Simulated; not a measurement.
The rutherfordium anion Rf- inside a hard spherical wall (all orbitals vanish at R), configuration held at [Rn] 5f14 6d3 7s2 and not refilled when levels cross. Method: scalar-relativistic Kohn-Sham, LDA (Slater exchange, VWN5 correlation), spin-polarised, spherical densities, finite nucleus; open shells are filled with parallel spins first (spin-orbit coupling, left out, can overturn this in heavy ions); Fermi nuclear charge, rms radius 5.95 fm (estimated from 0.836 A^(1/3) + 0.57 fm); computed with a radial shooting solver on a logarithmic mesh with Libxc functionals. Eigenvalues in eV for spin up, with the zero of energy where the potential of the charges vanishes at infinity; a dash marks a level that is unbound or too diffuse for the functional's potential to be trusted. A positive occupied level is held by the wall or, in an anion where self-interaction has pushed it up, behind a barrier. The pressure on the wall is -dE/dV.

| R (bohr) | E (hartree) | kinetic (hartree) | e(6p) | e(5f) | e(7s) | e(7p, empty) | e(6d) | e(7d, empty) | pressure (GPa) |
|---|---|---|---|---|---|---|---|---|---|
| 15 | -38442.7267 | 48060.250 | -28.380 | -12.084 | -1.601 | 2.072 | 2.172 | 3.536 | 0.0106 |
| 8 | -38442.6849 | 48060.383 | -26.140 | -9.791 | -0.040 | 4.512 | 4.039 | 10.214 | 0.975 |
| 7 | -38442.6444 | 48060.550 | -25.001 | -8.614 | 0.823 | 5.936 | 5.033 | 13.444 | 2.82 |
| 6 | -38442.5501 | 48060.922 | -23.143 | -6.674 | 2.432 | 8.585 | 6.746 | 18.887 | 9.27 |
| 3.5 | -38440.6695 | 48067.957 | -10.299 | 7.515 | 22.868 | 40.934 | 22.358 | 70.006 | 501 |
| 3 | -38438.6021 | 48076.089 | -2.547 | 16.209 | 40.628 | 66.672 | 33.319 | 104.81 | 1630 |
| 1.5 | -38346.1729 | 48402.874 | 188.59 | 162.60 | 487.44 | 600.81 | 287.00 | 714.71 | 293000 |

Cost: 7 timed runs behind this took 0.31 to 0.45 s of wall time each (median 0.36 s), on one thread (processor not recorded).
